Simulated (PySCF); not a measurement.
Members of the series B-XY, Y = H; each row names its spin state. All species are isolated molecules in the gas phase. One relaxed conformer stands for each flexible species; it need not be the lowest. Strings in code marks are SMILES.

A: X = vinyl, multiplicity 3 (`[BH-]C=C` (lower triplet))
B: X = AlH2, multiplicity 3 (`[AlH2][BH-]` (near-degenerate triplet))
C: X = fluoro, multiplicity 3 (`[BH-]F` (excited triplet))

Q: Rank these by highest occupied spin orbital (lowest first), as PBE-D3(BJ)/def2-TZVPD // PBE0-D3(BJ)/def2-TZVPD in PySCF gives it.

A: B (1.31 eV), A (2.03 eV), C (3.33 eV)
